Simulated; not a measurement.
Results of a calculation; reference values are marked as such.
The titanium ion Ti4+, 18 electrons, occupied as [Ar].

Level of theory: scalar-relativistic Kohn-Sham, PBE, spin-polarised, spherical densities, point nucleus (a radial shooting solver on a logarithmic mesh with Libxc functionals).

Energy parts (eV):
| part | energy |
|---|---|
| total | -23135.520 |
| kinetic | 23333.861 |
| electron-nucleus | -54034.094 |
| Hartree | 8666.097 |
| exchange-correlation | -1101.384 |

Orbitals (lengths in bohr, moments of r in powers of bohr; r(90%) holds 90 % of the orbital's charge):
orbital  occ.  eigenvalue (eV)  <1/r>  r(90%)      <r^4>      <r>
1s          2        -4922.981  21.80   0.124  0.0001093  0.06960
2s          2        -592.5695  4.548   0.505    0.02740   0.3248
2p          6        -499.7740  4.449   0.477    0.02211   0.2899
3s          2        -113.9319  1.442    1.45      1.863   0.9748
3p          6         -89.4131  1.330    1.56      2.495    1.027

The highest occupied level is 3p at -89.413 eV. Summed over all electrons, <r^2> = 10.43 bohr^2, which gives a Langevin (diamagnetic) susceptibility term of -8.26 x 10^-6 cm^3/mol. For comparison, the ionisation energy in NIST's Atomic Spectra Database is 99.30 eV (measured). In exact Kohn-Sham theory the highest level is minus the ionisation energy, but local and semilocal functionals leave it too shallow, through self-interaction and a potential that decays too fast; potentials with the right tail come closer.

The run behind this took 0.15 s on one thread (processor not recorded).
